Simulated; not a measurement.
PBE against B3LYP (VWN5) for F2H6Si3 (SMILES F[SiH2][Si@@H](F)[SiH3]), multiplicity 1. Each level is taken at its own relaxed geometries (where no basis is named, def2-TZVP; DFT functionals carry a dispersion term only where D3 is named).

The structure compared is the lowest at B3LYP (VWN5) among those that both levels reach and that pass the checks made (modes over 15 cm⁻¹, clear bonding, no singlet with degenerate open orbitals and, where defined, T1 under 0.022 for singlets or 0.03 for open shells and <S²> within 0.1 of the pure value). Its geometry at B3LYP (VWN5):

```xyz
11

F      1.8438    -0.8141     1.7188
Si     1.9717     0.0531     0.3641
Si     0.0005    -0.1525    -0.9208
F     -0.0092    -1.5930    -1.6630
Si    -1.9871     0.0918     0.3233
H      2.1640     1.4712     0.7552
H      3.1693    -0.4249    -0.3660
H      0.0620     0.8883    -1.9830
H     -2.0857    -0.9573     1.3648
H     -3.1689     0.0121    -0.5691
H     -1.9604     1.4251     0.9757
```
Charge 0, spin multiplicity 1.

```json
[
 {"quantity": "mean F–Si bond (Å)", "PBE": "1.629", "B3LYP (VWN5)": "1.617", "PBE − B3LYP (VWN5)": "+0.012"},
 {"quantity": "mean Si–H bond (Å)", "PBE": "1.497", "B3LYP (VWN5)": "1.484", "PBE − B3LYP (VWN5)": "+0.014"},
 {"quantity": "mean Si–Si bond (Å)", "PBE": "2.359", "B3LYP (VWN5)": "2.360", "PBE − B3LYP (VWN5)": "-0.001"},
 {"quantity": "highest mode (cm⁻¹)", "PBE": "2179", "B3LYP (VWN5)": "2236", "PBE − B3LYP (VWN5)": "-56"},
 {"quantity": "harmonic zero-point energy (kcal/mol)", "PBE": "34.35", "B3LYP (VWN5)": "35.63", "PBE − B3LYP (VWN5)": "-1.28"}
]
```

The ab initio and DFT runs are restricted. Only some starts were tried; other isomers or loose complexes may lie lower. Modes are matched by rank, not by symmetry. 

B3LYP (VWN5) is itself an approximate functional, so these are differences between two approximations. Differences are taken before rounding.
Bonds are judged by distance (1.2 times the sum of covalent radii, 1.32 for bridging hydrogen, 1.5 where pieces are held stiffly; atoms across a flat four-ring of two O, N, S or halogen bridges, and doubly bridged s-block atoms, are not joined).
